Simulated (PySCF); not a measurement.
Gas-phase reaction: 2 Ga(CH3)2Cl ⇌ 2 GaH2Cl + C4H8 (1-butene)

Energies from PySCF, thermal terms from the rigid-rotor harmonic-oscillator model, ideal gas at 1 bar. S°(298 K) at PBE0/def2-TZVP differs from the NASA 1993 table for C4H8 (1-butene) (-15 J/mol/K); whether the harmonic model or the table's entry is off was not settled. † marks an energy on the PBE0/def2-TZVP geometry and frequencies; other levels use their own. CCSD(T) freezes the core. 6-31G* has spherical d functions here. All species are closed-shell singlets. Ga: all electrons, no relativistic terms. Methyl groups turn as free rotors in Ga(CH3)2Cl. Ga(CH3)2Cl, GaH2Cl: computed as isolated molecules; such fragments, hydroxides, amides, oligomers or adducts are transient or little studied in the gas. CCSD(T) isn't extrapolated to the basis-set limit. The harmonic model lacks anharmonicity and excited electronic states, which grow with temperature; levels with a mode under 35 cm⁻¹ are left out. Internal rotation in C4H8 (1-butene) is treated as a harmonic vibration of one conformer, which makes the entropy rough.

ΔH° and ΔS° at 298 K: BLYP/def2-TZVP† 206 kJ, 112 J/K; CCSD(T)/def2-SVP† 199 kJ, 112 J/K; HF/6-31G* 189 kJ, 114 J/K; PBE/def2-SVP 219 kJ, 111 J/K; PBE0/def2-QZVP† 239 kJ, 112 J/K.

Problem. With the heat capacities included, give log10 K (1 bar) at 600, 1400, 1600, 2000, 2500 K from BLYP/def2-TZVP†, CCSD(T)/def2-SVP†, HF/6-31G*, PBE/def2-SVP, PBE0/def2-QZVP†.

Solution. 
```
T (K)  BLYP/def2-TZVP†  CCSD(T)/def2-SVP†  HF/6-31G*  PBE/def2-SVP  PBE0/def2-QZVP†
-----  ---------------  -----------------  ---------  ------------  ---------------
600              -12.2              -11.5      -10.5         -13.3            -15.1
1400              -1.9               -1.6       -1.1          -2.4             -3.1
1600              -0.9               -0.7       -0.2          -1.4             -2.0
2000               0.5                0.7        1.1           0.1             -0.4
2500               1.6                1.7        2.1           1.3              0.9
```
